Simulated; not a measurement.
Species: H₂BO, SMILES `[BH-]O` (charge -1, multiplicity 1).

Q: Give a relaxed geometry from B3LYP-D3(BJ)/def2-TZVPD.

A: This is not unique; one that fits is the end point of this relaxation (other conformers can exist; outside a Z-matrix the atoms follow the SMILES, hydrogens last).
Bond lengths (Å): B1–O2 1.409, B1–H3 1.246, O2–H4 0.956. Angles (°): O2–B1–H3 106.1, B1–O2–H4 106.3. The ion is planar, with H3 and H4 trans across the B1–O2 bond.
